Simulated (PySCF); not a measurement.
**Gd(III) with different ligands**

Computed with PySCF 2.14.0, PBE, def2-SVP on the ligands, density fitting, scalar-relativistic core potentials, no spin-orbit coupling, vacuum. The metal has lcecp-1-SVP with ECP53. Each complex is relaxed within the symmetry of a template of the same shape. Distances are means of the shortest metal–ligand contacts, charges and spins Mulliken's; removal energies are rigid, with the ligand's formal charge and no counterpoise, so too large; for an anion taken off a cation in vacuum most of it is the attraction of opposite charges, and multiply charged cations can part far more cheaply with an electron moved from ligand to metal. lcecp potentials hold a fixed number of 4f electrons in the core, out of states, spins and gaps. Ligands: NCS thiocyanate bound by N.

| complex | point group | M–first ligand (Å) | charge on M (e) | dipole (D) | removal of one first-named ligand (eV) | strongest infrared band, degenerate modes summed (cm⁻¹) | unstable modes (below −25 cm⁻¹) |
| --- | --- | --- | --- | --- | --- | --- | --- |
| Gd(OH)3 | C3v | 2.079 | 0.88 | 0.56 | 11.22 | 343 | 0 |
| Gd(SH)3 | C3 | 2.609 | 0.68 | 1.10 | 9.07 | 304 | 0 |
| Gd(CN)3 | D3h | 2.371 | 1.23 | 0.00 | 8.82 | – | 1 (soft) |

What does the calculation give for Gd(NCS)3?

point group: D3h, M–first ligand (Å): 2.215, charge on M (e): 1.19, dipole (D): 0.00, removal of one first-named ligand (eV): 7.91, strongest infrared band, degenerate modes summed (cm⁻¹): 2006, unstable modes (below −25 cm⁻¹): 0 (lowest -11 cm⁻¹, within noise).
```xyz
10

Gd    0.0000    0.0000    0.0000
N     2.2153    0.0000    0.0000
C     3.4347    0.0000    0.0000
S     5.0222    0.0000    0.0000
N    -1.1077    1.9185    0.0000
C    -1.7173    2.9745    0.0000
S    -2.5111    4.3494    0.0000
N    -1.1077   -1.9185    0.0000
C    -1.7174   -2.9745    0.0000
S    -2.5111   -4.3493    0.0000
```

Members with unstable modes aren't minima as they stand: saddle points kept by symmetry or, where the modes are soft, flat surfaces and noise. Moved off a saddle point of the template and relaxed again: Gd(SH)3. One start shape was tried for each, so a minimum needn't be the lowest isomer.

Timing: 16 timed runs behind this (inputs of 7 to 10 atoms) needed 1.3 s to 2.1 min of wall time each (median 24 s), on 2 to 4 threads of various Arm Neoverse and Intel Xeon processors. The hosts were shared with other jobs.
